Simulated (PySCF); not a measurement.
Ranking problems on computed properties.

Species are written as SMILES; each is one conformer at its optimised geometry, gas phase, non-relativistic unless stated; the electronic structure was computed with PySCF and density fitting.

Dipoles, sizes and rotational constants follow the conformer. The torsions of the flexible species, by atom-mapped SMILES:
- `[CH2:1]=[CH:2][C@:3]([CH3:4])([O:5][CH2:6][F:7])[CH:8]([F:9])[F:10]`: C1–C2–C3–C4 -89°, C2–C3–O5–C6 -67°, C3–O5–C6–F7 -85°, C2–C3–C8–F9 -78°
- `[CH2:1]=[CH:2][c:3]1[cH:4][p:5][c:6]([CH3:7])[cH:8][p:9]1`: C1–C2–C3–C4 -6°
- `[CH3:1][CH2:2][S:3](=[O:4])(=[O:5])[NH:6][S:7]([CH3:8])(=[O:9])=[O:10]`: C1–C2–S3–O4 54°, C2–S3–N6–S7 -79°, S3–N6–S7–C8 -73°
- `[CH:1]#[C:2][c:3]1[c:4]([CH2:5][CH3:6])[cH:7][n:8][n:9][c:10]1[SiH3:11]`: C3–C4–C5–C6 -85°
- `[CH3:1][CH2:2][Si@@H:3]1[SiH2:4][SiH2:5][Si@@H:6]1[SiH2:7][F:8]`: C1–C2–Si3–Si4 169°, Si5–Si6–Si7–F8 -57°
- `[CH2:1]=[CH:2][c:3]1[c:4]([CH3:5])[cH:6][p-:7][c:8]1[CH3:9]`: C1–C2–C3–C4 5°
- `[CH3:1][c:2]1[cH:3][cH:4][p:5]([N:6]([CH3:7])[CH3:8])[cH:9]1`: C4–P5–N6–C7 -161°
- `[H]/[N:7]=[CH:6]/[C:4](=[N:3]/[CH2:2][CH3:1])[CH3:5]`: C1–C2–N3–C4 179°, N3–C4–C6–N7 180°
- `[CH2:1]=[C:2]1[CH2:3][SiH2:4][C@@H:5]1[CH2:6][CH2:7][CH3:8]`: Si4–C5–C6–C7 67°, C5–C6–C7–C8 179°
- `[F:1][C:2]([F:3])([F:4])[C@@:5]12[CH2:6][C@@H:7]1[C@@H:8]2[Cl:9]`: F1–C2–C5–C6 95°
- `[CH3:1][O:2][C:3]([F:4])([F:5])[Si@@H:6]1[CH2:7][SiH2:8][SiH2:9]1`: C1–O2–C3–F4 -57°, O2–C3–Si6–C7 60°
- `[CH3:1][CH2:2][PH:3][C:4]([CH3:5])([CH3:6])[CH3:7]`: C1–C2–P3–C4 -172°, C2–P3–C4–C5 171°

The conformers of `FC(F)(F)/C=P\N1CCCC1` and `N#CCP1CCCCC1` aren't listed.

(1) Rank by smallest rotational constant, lowest first (GFN2-xTB).
A. `C=Cc1cpc(C)cp1`
B. `CC[Si@@H]1[SiH2][SiH2][Si@@H]1[SiH2]F`
C. `CCS(=O)(=O)NS(C)(=O)=O`
D. `C#Cc1c(CC)cnnc1[SiH3]`
E. `C=Cc1c(C)c[p-]c1C`
F. `C=C[C@](C)(OCF)C(F)F`

(2) By how much do the two ends of that ranking differ?

(3) Rank by HOMO energy, lowest first (PBE0/pcSseg-1 at GFN2-xTB geometries).
A. `CC(=N\CC)/C=N/[H]`
B. `c1p(N(C)C)ccc1C`
C. `C#CC1=C(CC)C=NN=C1[SiH3]`
D. `FC(F)(F)[C@@]12C[C@@H]1[C@@H]2Cl`
E. `C=C1C[SiH2][C@@H]1CCC`

(4) By how much do the two ends of that ranking differ?

(5) Rank by HOMO–LUMO gap, highest first (PBE0/pcSseg-1 at GFN2-xTB geometries).
A. `FC(F)(F)[C@@]12C[C@@H]1[C@@H]2Cl`
B. `C1[SiH2][SiH2][Si@@H]1C(F)(OC)F`
C. `[H]/N=C/C(C)=N/CC`
D. `C1CCCCP1CC#N`
E. `FC(F)(F)/C=P\N1CCCC1`
F. `CCPC(C)(C)C`
G. `Cc1ccp(N(C)C)c1`
H. `CCS(=O)(=O)NS(C)(=O)=O`

(6) Give the two extremes of that set in kcal/mol.

(7) Rank by dipole moment, highest first (PBE0/pcSseg-1 at GFN2-xTB geometries).
A. `C=C[C@](C)(OCF)C(F)F`
B. `Cc1ccp(N(C)C)c1`
C. `[H]/N=C/C(C)=N/CC`
D. `c1(C#C)c(cnnc1[SiH3])CC`
E. `COC(F)(F)[Si@@H]1C[SiH2][SiH2]1`

(8) By how much do the two ends of that ranking differ?

Results:

(1) B (0.465 GHz), D (0.548 GHz), A (0.625 GHz), C (0.712 GHz), E (0.795 GHz), F (1.006 GHz).

(2) By 0.541 GHz, between `C=C[C@](C)(OCF)C(F)F` and `CC[Si@@H]1[SiH2][SiH2][Si@@H]1[SiH2]F`.

(3) D (-8.53 eV), A (-7.14 eV), E (-6.97 eV), C (-6.63 eV), B (-5.62 eV).

(4) By 2.91 eV, between `Cc1ccp(N(C)C)c1` and `FC(F)(F)[C@@]12C[C@@H]1[C@@H]2Cl`.

(5) H (9.60 eV), A (9.28 eV), F (7.49 eV), D (7.38 eV), B (6.95 eV), C (5.78 eV), E (5.10 eV), G (4.33 eV).

(6) `Cc1ccp(N(C)C)c1`: 100 kcal/mol; `CCS(=O)(=O)NS(C)(=O)=O`: 221 kcal/mol.

(7) D (4.62 D), A (2.23 D), E (1.38 D), B (0.73 D), C (0.46 D).

(8) By 4.16 D, between `C#Cc1c(CC)cnnc1[SiH3]` and `[H]/N=C/C(C)=N/CC`.

Timing: 14 timed runs behind this (PBE0/pcSseg-1 NMR shielding; inputs of 13 to 22 atoms) took 27 s to 2.6 min of wall time each (median 57 s), on one thread of various Arm Neoverse and Intel Xeon processors (where recorded). Some hosts were shared, so the times are rough.
